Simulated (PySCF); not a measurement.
Labels have come off several samples. The candidates:

A. SMILES CP1(=O)CCC(=O)CC1
B. SMILES CC(C)OC1=CO[BH2-][O+]=C1
C. `InChI=1S/C6H11BO3/c1-5(2)9-6-3-4-8-7-10-6/h3-5H,7H2,1-2H3`

Spectrum 1. ¹H NMR (300 MHz, computed): δ 7.82 (s, 2H), 3.63 (br, 2H), 3.15 (sept, 1H), 1.19 (d, 6H). ¹³C{¹H} NMR (computed): δ 184.4 (CH), 145.0 (C), 80.2 (CH), 22.2 (CH3).

Spectrum 2. ¹H NMR (300 MHz, computed): δ 7.63 (d, 1H), 5.06 (d, 1H), 4.83 (sept, 1H), 3.73 (br, 2H), 1.30 (d, 6H). ¹³C{¹H} NMR (computed): δ 183.9 (CH), 178.8 (C), 91.5 (CH), 71.5 (CH), 22.5 (CH3).

Spectrum 3. ¹H NMR (300 MHz, computed): δ 3.08 (m, 2H), 2.27 (m, 2H), 1.83 (m, 2H), 1.37 (m, 2H), 1.28 (m, 3H). ¹³C{¹H} NMR (computed): δ 211.1 (C), 38.2 (CH2), 31.7 (CH2), 16.8 (CH3).

Computed data (PySCF): structure optimised with PBE0-D3(BJ)/def2-SVP, shielding tensors at PBE0/pcSseg-1 (GIAO). Fast rotation and ring inversion assumed for equivalent nuclei, non-relativistic Hamiltonian, one computed conformer, isolated molecule.

References, each an isolated molecule treated in the same way: TMS for ¹H, ¹³C. Splittings of carbon signals by F and P are missing where no couplings were computed. Where no couplings were computed, multiplicities follow the n + 1 count of equivalent neighbours, and m marks all less simple cases (inequivalent or close neighbours, rings, F or P nearby). Couplings to H on boron are left out. Carbons bonded to boron are broad in practice. Shifts are as computed. Against solution values, carbons near 30 ppm lie about +2 ppm off and those near 130 ppm about +5 ppm. Of 1313 compounds with measured shifts, 239 miss one by over three times the rms of a fit or turn the order of signals round; such compounds aren't used in these exercises.

Question: Match each spectrum to its structure.

Answer: 1–B, 2–C, 3–A.

- Spectrum 1 (B): 4 ¹³C signals; δC 184.4 is an alkene carbon bearing oxygen; δC 145.0 is an alkene carbon bearing oxygen.
- Spectrum 2 (C): 5 ¹³C signals; δC 183.9 is an alkene carbon bearing oxygen; δC 178.8 is an ester carbonyl carbon.
- Spectrum 3 (A): 4 ¹³C signals; δC 211.1 is a ketone carbonyl carbon; δC 38.2 is an sp3 CH2 α to a carbonyl.

Cost: 3 timed runs behind this (PBE0/pcSseg-1 NMR shielding; inputs of 20 to 21 atoms) took 40 s to 1.9 min of wall time each, on one thread of Arm Neoverse N1 or Arm Neoverse V1. The hosts were shared, so the times are rough.
